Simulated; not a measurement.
Xe3.25+, 50.75 electrons, occupied as [Kr] 4d10 5s2 5p(up 2, down 0.75) (fractional occupations, a model configuration).

All-electron calculation, scalar-relativistic Kohn-Sham, LDA (Slater exchange, Perdew-Wang correlation), spin-polarised, spherical densities, finite nucleus; Fermi nuclear charge, rms radius 4.7859 fm. Program: a radial shooting solver on a logarithmic mesh with Libxc functionals.

Energy parts (eV):
total: -202406.698
kinetic: 212788.558
electron-nucleus: -488186.239
Hartree: 77872.767
exchange-correlation: -4881.783

Orbitals (lengths in bohr, moments of r in powers of bohr):
[
 {"orbital": "1s up", "occ.": "1", "eigenvalue (eV)": "-34370.67", "<r^4>": "2.441e-06", "<1/r>": "58.05"},
 {"orbital": "1s down", "occ.": "1", "eigenvalue (eV)": "-34370.61", "<r^4>": "2.441e-06", "<1/r>": "58.05"},
 {"orbital": "2s up", "occ.": "1", "eigenvalue (eV)": "-5381.898", "<r^4>": "0.0004133", "<1/r>": "13.32"},
 {"orbital": "2s down", "occ.": "1", "eigenvalue (eV)": "-5381.860", "<r^4>": "0.0004133", "<1/r>": "13.32"},
 {"orbital": "2p up", "occ.": "3", "eigenvalue (eV)": "-4835.973", "<r^4>": "0.0002990", "<1/r>": "12.72"},
 {"orbital": "2p down", "occ.": "3", "eigenvalue (eV)": "-4835.917", "<r^4>": "0.0002990", "<1/r>": "12.72"},
 {"orbital": "3s up", "occ.": "1", "eigenvalue (eV)": "-1130.029", "<r^4>": "0.01758", "<1/r>": "4.784"},
 {"orbital": "3s down", "occ.": "1", "eigenvalue (eV)": "-1129.968", "<r^4>": "0.01758", "<1/r>": "4.784"},
 {"orbital": "3p up", "occ.": "3", "eigenvalue (eV)": "-953.6440", "<r^4>": "0.01841", "<1/r>": "4.549"},
 {"orbital": "3p down", "occ.": "3", "eigenvalue (eV)": "-953.5774", "<r^4>": "0.01841", "<1/r>": "4.549"},
 {"orbital": "3d up", "occ.": "5", "eigenvalue (eV)": "-691.2263", "<r^4>": "0.01587", "<1/r>": "4.310"},
 {"orbital": "3d down", "occ.": "5", "eigenvalue (eV)": "-691.1636", "<r^4>": "0.01587", "<1/r>": "4.310"},
 {"orbital": "4s up", "occ.": "1", "eigenvalue (eV)": "-233.9749", "<r^4>": "0.4940", "<1/r>": "1.956"},
 {"orbital": "4s down", "occ.": "1", "eigenvalue (eV)": "-233.8429", "<r^4>": "0.4932", "<1/r>": "1.956"},
 {"orbital": "4p up", "occ.": "3", "eigenvalue (eV)": "-177.9777", "<r^4>": "0.6716", "<1/r>": "1.795"},
 {"orbital": "4p down", "occ.": "3", "eigenvalue (eV)": "-177.8309", "<r^4>": "0.6692", "<1/r>": "1.796"},
 {"orbital": "4d up", "occ.": "5", "eigenvalue (eV)": "-96.2522", "<r^4>": "1.325", "<1/r>": "1.519"},
 {"orbital": "4d down", "occ.": "5", "eigenvalue (eV)": "-96.0329", "<r^4>": "1.309", "<1/r>": "1.521"},
 {"orbital": "5s up", "occ.": "1", "eigenvalue (eV)": "-53.8591", "<r^4>": "16.35", "<1/r>": "0.7571"},
 {"orbital": "5s down", "occ.": "1", "eigenvalue (eV)": "-52.8900", "<r^4>": "16.38", "<1/r>": "0.7592"},
 {"orbital": "5p up", "occ.": "2", "eigenvalue (eV)": "-40.3507", "<r^4>": "28.53", "<1/r>": "0.6542"},
 {"orbital": "5p down", "occ.": "0.75", "eigenvalue (eV)": "-39.3579", "<r^4>": "29.10", "<1/r>": "0.6533"}
]

The highest occupied level is 5p down at -39.358 eV. The spin density at the nucleus is -1.1864 e/bohr^3 (1s -0.2428, 2s 0.0502, 3s -0.0031, 4s -0.0470, 5s -0.9437).

Time and hardware: the calculation behind this took 0.22 s (wall time) on one thread (processor not recorded).
